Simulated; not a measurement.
**Energy profile**

The step: CH₄Mg ([CH3][MgH]) + CH₄O ([CH3][OH]) → C₂H₆MgO ([CH3][O][Mg][CH3]) + H₂; bonds formed: H2–H4; dative contacts that become bonds: Mg1–O5; bonds broken: Mg1–H2, H4–O5 (atoms numbered as in the saddle structure below).

Mg1  (-0.019, -0.893, 0.248)
H2  (-0.925, -1.331, -1.374)
C3  (0.748, -1.689, 2.008)
H4  (-0.751, -0.272, -1.392)
O5  (-0.295, 0.682, -0.831)
C6  (-0.354, 1.988, -1.331)
H7  (0.376, -2.702, 2.191)
H8  (0.480, -1.085, 2.881)
H9  (1.841, -1.749, 1.985)
H10  (-1.392, 2.311, -1.467)
H11  (0.165, 2.065, -2.292)
H12  (0.126, 2.675, -0.628)
(Å)

Electronic energies by CCSD(T) at an estimated basis limit (MP2 extrapolated from triple and quadruple zeta, plus CCSD(T) − MP2 in triple zeta), on PBE0-D4/def2-TZVP structures; C2H8MgO, closed shell; no counterpoise correction. Program: an electronic-structure code. Basis: def2-TZVPP and def2-QZVPP. Cores are frozen in the correlated methods. The outer core shell of Li, Na, Mg and K is correlated. The def2 sets are not built for correlating such inner shells, so the correlated values are less sure here. Extrapolation: Hartree–Fock as exp(−7.88 √X), correlation as X^−2.97.

Task: Give the profile in kJ/mol, counted from the separated reactants. (An estimate is asked for; the value comes from the calculation.)

Result: Computed:
```csv
point,kJ/mol
"separated: CH4Mg (linked as [CH3][MgH]; Mg1, H2, C3, H7, H8, H9; singlet) + CH4O (linked as [CH3][OH]; H4, O5, C6, H10, H11, H12; singlet)",0.0
start structure,-81.8
saddle,-44.0
end structure,-119.2
"separated: C2H6MgO (linked as [CH3][O][Mg][CH3]; Mg1, C3, O5, C6, H7, H8, H9, H10, H11, H12; singlet) + H2 (H2, H4; singlet)",-111.6
```
The saddle lies below the separated reactants: the barrier is submerged.

No T1 diagnostic of these runs exceeds 0.012.

For scale, one of the runs: CCSD(T)/def2-TZVPP, 237 basis functions, launched by `dft run in.yaml --threads 4 --pin off --events-out ev --progress --plain --max-ram 9574MiB`. Time: 2 min of wall clock on 4 CPU threads of an Arm Neoverse V2; the host was shared. Peak host memory: 4.9 GiB.
